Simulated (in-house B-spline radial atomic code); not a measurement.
Response of neutral radon as one setting changes: the radius of a hard wall (bohr). Method: PBE0. A dash marks a strongly mixed or unbound state. A box has no continuum, so excitations may lie above minus the highest level. Computed with a B-spline radial code for spherical atoms: linear response of the closed shell [Xe] 4f14 5d10 6s2 6p6 with the functional's adiabatic kernel; scalar-relativistic (spin-free one-electron X2C), finite nucleus, no spin-orbit coupling, no double excitations, S, P, D and F terms only; shells from n = 4 respond. Only terms of natural parity with L up to 3 were computed.

Spin-orbit coupling is strong here, so these LS terms don't match observed levels.

```json
{"radius of a hard wall (bohr)": "2.5", "lowest 1P (eV)": "6p → 6d 46.08", "lowest 3P, Tamm-Dancoff (eV)": "6p → 6d 39.10", "minus highest occupied level (eV)": "-38.47", "α (bohr³)": "3.156"}
{"radius of a hard wall (bohr)": "3", "lowest 1P (eV)": "?", "lowest 3P, Tamm-Dancoff (eV)": "?", "minus highest occupied level (eV)": "?", "α (bohr³)": "?"}
{"radius of a hard wall (bohr)": "3.5", "lowest 1P (eV)": "?", "lowest 3P, Tamm-Dancoff (eV)": "?", "minus highest occupied level (eV)": "?", "α (bohr³)": "?"}
{"radius of a hard wall (bohr)": "4", "lowest 1P (eV)": "6p → 6d 22.703", "lowest 3P, Tamm-Dancoff (eV)": "6p → 6d 16.918", "minus highest occupied level (eV)": "2.690", "α (bohr³)": "11.96"}
{"radius of a hard wall (bohr)": "4.5", "lowest 1P (eV)": "-", "lowest 3P, Tamm-Dancoff (eV)": "6p → 6d 14.579", "minus highest occupied level (eV)": "5.493", "α (bohr³)": "15.78"}
{"radius of a hard wall (bohr)": "5.5", "lowest 1P (eV)": "6p → 7s 13.382", "lowest 3P, Tamm-Dancoff (eV)": "6p → 6d 11.901", "minus highest occupied level (eV)": "7.870", "α (bohr³)": "23.07"}
{"radius of a hard wall (bohr)": "6.5", "lowest 1P (eV)": "6p → 7s 10.550", "lowest 3P, Tamm-Dancoff (eV)": "6p → 7s 9.910", "minus highest occupied level (eV)": "8.616", "α (bohr³)": "28.5"}
{"radius of a hard wall (bohr)": "8", "lowest 1P (eV)": "6p → 7s 8.763", "lowest 3P, Tamm-Dancoff (eV)": "6p → 7s 8.330", "minus highest occupied level (eV)": "8.895", "α (bohr³)": "32.65"}
{"radius of a hard wall (bohr)": "10", "lowest 1P (eV)": "6p → 7s 7.948", "lowest 3P, Tamm-Dancoff (eV)": "6p → 7s 7.623", "minus highest occupied level (eV)": "8.943", "α (bohr³)": "34.1"}
{"radius of a hard wall (bohr)": "15", "lowest 1P (eV)": "6p → 7s 7.592", "lowest 3P, Tamm-Dancoff (eV)": "6p → 7s 7.343", "minus highest occupied level (eV)": "8.946", "α (bohr³)": "34.31"}
```

Task: What belongs in the row for 3.5?

Result: lowest 1P (eV): 6p → 6d 27.178; lowest 3P, Tamm-Dancoff (eV): 6p → 6d 20.731; minus highest occupied level (eV): -2.651; α (bohr³): 8.417.

Task: What belongs in the row for 3?

Result: lowest 1P (eV): 6p → 6d 34.22; lowest 3P, Tamm-Dancoff (eV): 6p → 6d 27.319; minus highest occupied level (eV): -13.545; α (bohr³): 5.417.

Time and hardware: 9 timed runs behind this needed 5.5 to 8.9 s of wall time each (median 7 s), on one thread of Arm Neoverse N1. The hosts were shared with other jobs, which can slow a run.
